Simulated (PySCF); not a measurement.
Constitutional and geometric isomers with formula CH4N2Si. Gas-phase values, no solvent. One relaxed conformer stands for each flexible species; it need not be the lowest. Strings in code marks are SMILES.

The vertical ionisation energy (Delta-SCF) from two functionals at the same geometries (B3LYP-D3(BJ)/def2-TZVP), both in PySCF: PBE-D3(BJ)/def2-TZVP and B3LYP-D3(BJ)/def2-TZVP. B3LYP has the VWN-RPA correlation part, as in Gaussian. Delta-SCF ions had no search for a lower state. 

```tsv
species	PBE-D3(BJ)/def2-TZVP (eV)	B3LYP-D3(BJ)/def2-TZVP (eV)
`N=C=[SiH]N`	7.62	7.71
`N#CN[SiH3]`	9.84	10.06
`N#C[SiH2]N`	10.32	10.67
`[SiH3]N=C=N`	9.67	9.88
`[H]/N=[SiH]/N=C` (C–N–Si–N torsion 59°)	8.94	9.06
`N(=[SiH2])/C=N\[H]` (N–C–N–Si torsion 87°)	8.94	8.97
```

Over these rows, drawn at random from the members with no instability flagged (it was tested for open shells, ions and some series alone), PBE minus B3LYP-D3(BJ): mean -0.17 eV, from -0.35 eV to -0.03 eV.
